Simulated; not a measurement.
Tc20+, 23 electrons, occupied as [Ar] 3d5.

All-electron calculation, Dirac Kohn-Sham, HCTH/407, spin-unpolarised, spherical densities, point nucleus; open shells are shared between the two j in proportion to 2j + 1. Program: a radial shooting solver on a logarithmic mesh with Libxc functionals.

Energy parts (eV):
total: -110879.220
kinetic: 115392.414
electron-nucleus: -251710.539
Hartree: 28357.329
exchange-correlation: -2918.424

Orbitals (lengths in bohr, moments of r in powers of bohr; r(90%) holds 90 % of the orbital's charge):
| orbital | occ. | eigenvalue (eV) | <r^2> | <r> | r(90%) | small-component weight |
|---|---|---|---|---|---|---|
| 1s1/2 | 2 | -21556.45 | 0.001588 | 0.03430 | 0.0615 | 2.46e-02 |
| 2s1/2 | 2 | -3674.766 | 0.02609 | 0.1487 | 0.230 | 5.11e-03 |
| 2p1/2 | 2 | -3448.394 | 0.01963 | 0.1265 | 0.207 | 5.11e-03 |
| 2p3/2 | 4 | -3329.372 | 0.02095 | 0.1311 | 0.213 | 4.94e-03 |
| 3s1/2 | 2 | -1129.098 | 0.1748 | 0.3915 | 0.572 | 1.57e-03 |
| 3p1/2 | 2 | -1043.589 | 0.1673 | 0.3803 | 0.568 | 1.53e-03 |
| 3p3/2 | 4 | -1020.239 | 0.1745 | 0.3887 | 0.579 | 1.49e-03 |
| 3d3/2 | 2 | -876.3830 | 0.1453 | 0.3521 | 0.547 | 1.39e-03 |
| 3d5/2 | 3 | -871.4829 | 0.1472 | 0.3546 | 0.551 | 1.37e-03 |
| 4s1/2 | 0 | -521.5854 | 0.7258 | 0.8045 | 1.13 | 6.38e-04 |
| 4p1/2 | 0 | -488.5192 | 0.7450 | 0.8125 | 1.16 | 6.14e-04 |
| 4p3/2 | 0 | -481.4536 | 0.7671 | 0.8247 | 1.17 | 6.02e-04 |

The highest occupied level is 3d5/2 at -871.48 eV. Summed over all electrons, <r^2> = 2.293 bohr^2, which gives a Langevin (diamagnetic) susceptibility term of -1.82 x 10^-6 cm^3/mol. The density falls to 0.001 e/bohr^3 at r = 1.16 bohr. For comparison, the ionisation energy in NIST's Atomic Spectra Database is 904 eV (theoretical). In exact Kohn-Sham theory the highest level is minus the ionisation energy, but local and semilocal functionals leave it too shallow, through self-interaction and a potential that decays too fast; potentials with the right tail come closer.

Beside tabulated values, note that spin-unpolarised runs miss the spin-polarisation part of the exchange energy of open shells.

Cost: the run behind this needed 0.06 s of wall time on one thread (processor not recorded).
